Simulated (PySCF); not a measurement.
## Low-lying terms of Rn⁶⁺ (radon, charge +6)

Ground state [Xe] 4f14 5d10 6s2, ¹S. All numbers are calculated (PySCF 2.14, scalar relativity through the core potential, in def2-TZVP with the def2 core potential (60 electrons) (6s5p3d2f, 50 functions)). Vertical excitation energies in eV without spin-orbit coupling; excited terms of each kind are numbered among those the solver found. Frozen: 5s2 5p6.

```
 term  leading excitation  EOM-EE-CCSD
1 3P°              6s → p       16.919
1 1P°              6s → p       20.945
 1 3D              6s → d       39.063
1 3F°              6s → f       40.520
1 1F°              6s → f       41.615
 1 1D              6s → d       42.128
 1 3S              6s → s       43.432
 1 1S              6s → s       44.442
2 3P°              6s → p       51.139
2 1P°              6s → p       51.273
 2 3D              6s → d       68.347
 2 1D              6s → d       69.178
```

Doubly excited terms such as np² are absent. The solver can miss terms.

Run time: the PySCF run behind this needed 29 s of wall time on one thread of Arm Neoverse V1. The host was shared with other jobs.
